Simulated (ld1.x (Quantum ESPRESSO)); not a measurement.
**Building the TM potential for actinium (PBE, scalar-relativistic).**

Input for ld1.x (Quantum ESPRESSO) 7.5:

```
&input
   title='Ac', zed=89., rel=1, dft='PBE', iswitch=3,
   config='[Rn] 5f-2 6d1 7s2 7p0',
   nld=4, rlderiv=3.70, eminld=-2.0, emaxld=5.0, deld=0.02
 /
 &inputp
   pseudotype=2, tm=.true., lloc=2,
   nlcc=.false.,
   file_pseudopw='Ac.UPF', file_wfcaegen='ae.wfc', file_wfcncgen='nc.wfc', file_beta='beta', file_chi='chi'
 /
4
7S  1  0   2.00   0.00  3.05  3.05  0.0
7P  2  1   0.00   0.00  3.40  3.40  0.0
5F  4  3  -2.00  -0.20  3.15  3.15  0.0
6D  3  2   1.00   0.00  3.30  3.30  0.0
 &test
   configts(1)='6d1 7s2 7p0'
 /
```

Command:

```bash
ld1.x < Ac.in > Ac.out
```

Resulting log (shortened: banner, matrices, multipoles, cross overlaps and the repeated all-electron block are left out):

```
Program LD1 v.7.5
     --------------------------- All-electron run ----------------------------

     Ac
     scalar relativistic calculation

     atomic number is 89.00
     dft =PBE   lsd =0 sic =0 latt =0  beta=0.20 tr2=1.0E-14
     Exchange-correlation= PBE
                           (   1   4   3   4   0   0   0)
     mesh =1289 r(mesh) = 100.62127 a.u. xmin = -7.00 dx = 0.01250
     1 Ry =  13.60569312 eV, c = 137.03599908

     n l     nl                  e(Ry)          e(Ha)          e(eV)
     1 0     1S 1( 2.00)     -7873.5173     -3936.7586   -107124.6601
     2 0     2S 1( 2.00)     -1453.4931      -726.7466    -19775.7817
     2 1     2P 1( 6.00)     -1219.9261      -609.9631    -16597.9405
     3 0     3S 1( 2.00)      -362.4540      -181.2270     -4931.4373
     3 1     3P 1( 6.00)      -297.0770      -148.5385     -4041.9378
     4 0     4S 1( 2.00)       -90.0625       -45.0313     -1225.3629
     4 1     4P 1( 6.00)       -68.6904       -34.3452      -934.5801
     3 2     3D 1(10.00)      -237.6221      -118.8111     -3233.0140
     5 0     5S 1( 2.00)       -19.3143        -9.6571      -262.7838
     5 1     5P 1( 6.00)       -12.8720        -6.4360      -175.1327
     4 2     4D 1(10.00)       -46.2487       -23.1244      -629.2460
     6 0     6S 1( 2.00)        -2.9832        -1.4916       -40.5879
     5 2     5D 1(10.00)        -5.8894        -2.9447       -80.1288
     4 3     4F 1(14.00)       -22.1056       -11.0528      -300.7615
     6 1     6P 1( 6.00)        -1.4789        -0.7394       -20.1211
     6 2     6D 1( 1.00)        -0.1655        -0.0828        -2.2521
     7 0     7S 1( 2.00)        -0.2899        -0.1450        -3.9448
     7 1     7P 1( 0.00)        -0.0870        -0.0435        -1.1843

     final scf error:  8.0E-15 reached in  30 iterations

     Etot =  -51407.762214 Ry,  -25703.881107 Ha, -699438.236826 eV

     Ekin =   59735.427838 Ry,   29867.713919 Ha,  812741.899737 eV
     Encl = -129524.662602 Ry,  -64762.331301 Ha,-1762272.811219 eV
     Eh   =   19271.067127 Ry,    9635.533563 Ha,  262196.225477 eV
     Exc  =    -889.594577 Ry,    -444.797289 Ha,  -12103.550820 eV

     normalization and overlap integrals

     s(1S/1S) =  1.000000  <r> =   0.0143  <r2> =    0.0003  r(max) =   0.0086
     s(2S/2S) =  1.000000  <r> =   0.0602  <r2> =    0.0043  r(max) =   0.0510
     s(2P/2P) =  1.000000  <r> =   0.0556  <r2> =    0.0038  r(max) =   0.0428
     s(3S/3S) =  1.000000  <r> =   0.1552  <r2> =    0.0276  r(max) =   0.1439
     s(3P/3P) =  1.000000  <r> =   0.1588  <r2> =    0.0293  r(max) =   0.1457
     s(4S/4S) =  1.000000  <r> =   0.3376  <r2> =    0.1286  r(max) =   0.3203
     s(4P/4P) =  1.000000  <r> =   0.3625  <r2> =    0.1492  r(max) =   0.3409
     s(3D/3D) =  1.000000  <r> =   0.1442  <r2> =    0.0243  r(max) =   0.1193
     s(5S/5S) =  1.000000  <r> =   0.7140  <r2> =    0.5696  r(max) =   0.6780
     s(5P/5P) =  1.000000  <r> =   0.8047  <r2> =    0.7266  r(max) =   0.7493
     s(4D/4D) =  1.000000  <r> =   0.3773  <r2> =    0.1639  r(max) =   0.3452
     s(6S/6S) =  1.000000  <r> =   1.5994  <r2> =    2.8576  r(max) =   1.4533
     s(5D/5D) =  1.000000  <r> =   0.9607  <r2> =    1.0495  r(max) =   0.8597
     s(4F/4F) =  1.000000  <r> =   0.3787  <r2> =    0.1688  r(max) =   0.3009
     s(6P/6P) =  1.000000  <r> =   1.9756  <r2> =    4.3956  r(max) =   1.7531
     s(6D/6D) =  1.000000  <r> =   3.5567  <r2> =   15.1206  r(max) =   2.6482
     s(7S/7S) =  1.000000  <r> =   4.3386  <r2> =   21.2421  r(max) =   3.7579
     s(7P/7P) =  1.000000  <r> =   6.3304  <r2> =   45.8454  r(max) =   5.2011

     ------------------------ End of All-electron run ------------------------

     --------------------- Generating NC pseudopotential ---------------------

      Generating local pot.: lloc=2, matching radius rcloc =   3.3000

      Wfc   7S  rcut= 3.038  Using Troullier-Martins method

      Wfc   7P  rcut= 3.358  Using Troullier-Martins method

      Wfc   5F  rcut= 3.115  Using Troullier-Martins method

     ------------------- End of pseudopotential generation -------------------

     Computing logarithmic derivative in   3.68818
     Computing logarithmic derivative in   3.68818
     Computing the partial wave expansion
     R is outside the sphere for l=    0 j= 0.00
     R is outside the sphere for l=    1 j= 0.00
       no projector for channel:   2
     R is outside the sphere for l=    3 j= 0.00

     ---------------------- Testing the pseudopotential ----------------------

     Ac
     scalar relativistic calculation

     atomic number is 89.00   valence charge is  3.00
     dft =PBE   lsd =0 sic =0 latt =0  beta=0.20 tr2=1.0E-14
     mesh =1289 r(mesh) = 100.62127 xmin = -7.00 dx = 0.01250

     n l     nl             e AE (Ry)        e PS (Ry)    De AE-PS (Ry)
     3 2     6D   1( 1.00)       -0.16552       -0.16552       -0.00000
     1 0     7S   1( 2.00)       -0.28994       -0.28994       -0.00000
     2 1     7P   1( 0.00)       -0.08705       -0.08705       -0.00000

     eps = 8.7E-15  iter = 22

     Etot =  -51407.762214 Ry,  -25703.881107 Ha, -699438.236826 eV
     Etotps =    -2.479985 Ry,      -1.239992 Ha,     -33.741912 eV

     Ekin =       1.328677 Ry,       0.664338 Ha,      18.077568 eV
     Encl =      -5.448228 Ry,      -2.724114 Ha,     -74.126914 eV
     Ehrt =       1.984055 Ry,       0.992028 Ha,      26.994450 eV
     Ecxc =      -0.853681 Ry,      -0.426841 Ha,     -11.614924 eV
     Epseu=       0.509192 Ry,       0.254596 Ha,       6.927908 eV

     ---------------------- End of pseudopotential test ----------------------
```

Note: ghost state, extra bound levels that the all-electron valence spectrum of the same l lacks: s at -6.9 eV. A true bound ghost makes a file unfit for plane-wave use.

Generation and configuration tests took about 4.1 s on one core of a shared server CPU.
